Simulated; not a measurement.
Born–Oppenheimer molecular dynamics of CH₁₁NSi₂ (15 atoms, charge 0, multiplicity 1). It starts at the highest image of a converged band. Of that band: Neighbouring images differ by up to 1.4 eV, so the band resolves the path poorly. A vibrational analysis at the climbing image gives one clearly imaginary mode, 1228i cm⁻¹: a first-order saddle point.

These are results of UKS B3LYP-D4/def2-SVP, not measurements.

```
ensemble                      : NVE (velocity Verlet)
time step                     : 0.5 fs
steps asked                   : 200
starting velocities drawn for : 100 K
seed                          : 6069
```

First frame:

```xyz
15
Properties=species:S:1:pos:R:3
Si -0.425 0.059 -1.085
H 1.105 -1.258 -0.779
H -0.131 -0.090 -2.535
H -1.334 1.277 -1.022
Si -1.461 -1.714 0.019
H 1.468 -0.198 -0.347
N 1.033 0.890 -0.188
C 0.853 1.361 1.193
H -2.945 -1.549 0.171
H -1.190 -2.983 -0.711
H -0.886 -1.800 1.397
H 1.492 1.589 -0.780
H 1.795 1.768 1.590
H 0.072 2.135 1.257
H 0.554 0.509 1.821
```

How far do the bonds stretch over the last three quarters of this one trajectory? (Pairs bonded in most of those frames.)


```tsv
bond	mean (Å)	spread (Å)	shortest	longest
Si1–H3	1.501	0.007	1.49	1.52
Si1–H4	1.502	0.012	1.48	1.53
Si1–Si5	2.382	0.022	2.35	2.42
Si1–N7	1.743	0.046	1.66	1.81
H2–H6	0.772	0.052	0.69	0.84
Si5–H9	1.496	0.008	1.48	1.51
Si5–H10	1.495	0.014	1.47	1.52
Si5–H11	1.499	0.036	1.44	1.55
N7–C8	1.459	0.030	1.41	1.52
N7–H12	1.018	0.010	1.00	1.04
C8–H13	1.102	0.006	1.09	1.11
C8–H14	1.106	0.009	1.09	1.12
C8–H15	1.107	0.005	1.10	1.12
```

Mean temperature of the second half: 831 K. The conserved energy stayed within 0.19 meV per atom of its start (net change 0.041 meV per atom), so the integration is sound. The kinetic energy rose, since the run started high on the potential surface and went downhill. It ends in pieces (CH9NSi2 + H2), so much of that is their flight and rotation, not heat. A run of 0.1 ps of so small a system gives no equilibrium averages. The orbitals were unrestricted but ended closed-shell.

Time of the run: 14 min on 4 threads of Arm Neoverse N1, on a shared host, peak memory 0.39 GiB.
